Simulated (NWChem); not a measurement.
System: Ga₂H₆; SMILES of its parts [GaH3].[GaH3]

```xyz
8

Ga     1.2965     0.0274     0.0035
Ga    -1.2965    -0.0274     0.0035
H     -0.0248     1.1815     0.0074
H      1.9530     0.0408     1.4137
H      1.9435     0.0408    -1.4112
H      0.0248    -1.1815     0.0074
H     -1.9530    -0.0408     1.4137
H     -1.9435    -0.0408    -1.4112
```
Atoms are numbered in this order, from 1.

All runs: NWChem. Pople sets run with spherical d functions. STO-3G and 3-21G are far too small for this property and stand as cheap habits. All runs use the structure optimised with PBE0/def2-SVP. GIAO values for the isolated, static molecule; σ is the absolute isotropic shielding, δ = σ(reference) − σ with the isolated reference molecule computed at the same levels (1H: tetramethylsilane).

For level Hartree-Fock/STO-3G:

- σ Ga1 (ppm): 1915.3
- δ H3 (ppm): 1.29
- δ H4 (ppm): 2.96
- δ H5 (ppm): 2.98

**Question.** How do the values read with level Hartree-Fock/6-31G* instead?

**Answer.** 
- σ Ga1 (ppm): 1833.8
- δ H3 (ppm): 1.77
- δ H4 (ppm): 4.71
- δ H5 (ppm): 4.71
